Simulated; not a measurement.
Consider the ligand exchange at the Si–N bond: `O/C(Cl)=N/[SiH3]` + `C=C[SiH2]N` → `C=C[SiH2]N[SiH3]` + `N=C(O)Cl`.

Calculated with an electronic-structure code (gas phase, PBE0-D4/def2-TZVP geometries, no zero-point term in ΔE). CCSD(T)/CBS adds triple-zeta CCSD(T) − MP2 to the extrapolated MP2 energy (def2 sets, frozen cores). DFT in def2-TZVPP. One conformer a species, not always the lowest.

`O/C(Cl)=N/[SiH3]`:

```xyz
9

O    -0.228    0.407   -2.415
C    -0.383    0.282   -1.100
Cl   -2.003    0.789   -0.681
N     0.485   -0.127   -0.311
Si    0.374   -0.322    1.409
H     0.676    0.118   -2.606
H     0.149    0.992    2.066
H     1.661   -0.889    1.873
H    -0.732   -1.249    1.764
```

`C=C[SiH2]N`:

Cartesian coordinates in Å:
```
C 0.628 -1.282 -1.061
C -0.569 -0.835 -0.690
Si -0.803 0.589 0.490
N 0.650 1.294 1.067
H 0.755 -2.113 -1.750
H 1.540 -0.826 -0.685
H -1.451 -1.330 -1.099
H -1.575 0.103 1.666
H -1.584 1.650 -0.203
H 1.203 1.904 0.490
H 1.206 0.846 1.775
```

`C=C[SiH2]N[SiH3]`:

Cartesian coordinates in Å:
```
C 0.744 -1.911 2.107
C 0.286 -0.743 1.665
Si -0.546 -0.565 0.013
N 0.289 0.548 -1.010
Si -0.310 1.936 -1.840
H 0.648 -2.818 1.515
H 1.230 -2.020 3.073
H 0.411 0.135 2.298
H -1.925 -0.029 0.152
H -0.601 -1.937 -0.569
H 1.268 0.342 -1.156
H -1.730 2.113 -1.449
H 0.460 3.159 -1.478
H -0.225 1.790 -3.320
```

`N=C(O)Cl`:

Z-matrix (Å, degrees):
```
C
O 1 1.330
Cl 1 1.737 2 109.8
N 1 1.250 2 123.7 3 -180.0
H 2 0.968 1 106.1 3 180.0
H 4 1.012 1 113.2 2 -179.9
```

```json
{"level": "RPA@PBE/def2-TZVPP", "ΔE (kJ/mol)": "-10.7"}
{"level": "MP2/CBS(def2)", "ΔE (kJ/mol)": "-4.6"}
```

(1) What does CCSD(T)/CBS give? (Best estimate.)

Largest T1 diagnostic among the species: 0.013.

## Answers

(1) Computed: -8.2 kJ/mol. The listed levels differ from it by -2.5, 3.6 kJ/mol.

From BLYP to BHLYP (50 % exact exchange), in def2-TZVPP and without D4, ΔE moves by −3.9 kJ/mol. Leaving LDA and LC-ωPBE aside and taking each functional with its dispersion term where it has one, the values, not all of them listed here, spread over 4.9 kJ/mol, from PBE-QIDH to BLYP-D4.

CCSD(T)/CBS has its own doubt, a few kJ/mol and more with outer-core shells, so smaller differences from it don't rank the levels.

Wall times of runs on species here (6 to 14 atoms): BLYP-D4/def2-TZVPP single point (4 runs), 1.4 to 4.4 s each; LC-wPBE/def2-TZVPP single point (3 runs), 1.8 to 2.8 s each; PBE0-D4/def2-TZVPP single point (4 runs), 2 to 6.5 s each; PBE0-D4/def2-TZVP relaxation (4 runs), 20 to 64 s each; PBE0-D4/def2-TZVP vibrational analysis (4 runs), 58 s to 5.3 min each; CCSD(T)/def2-TZVPP single point (4 runs), 30 s to 11 min each. They ran on 2 to 4 threads of Arm Neoverse V1 or Arm Neoverse V2 (where recorded). Some hosts were shared, so the times are rough. The program was a development build.
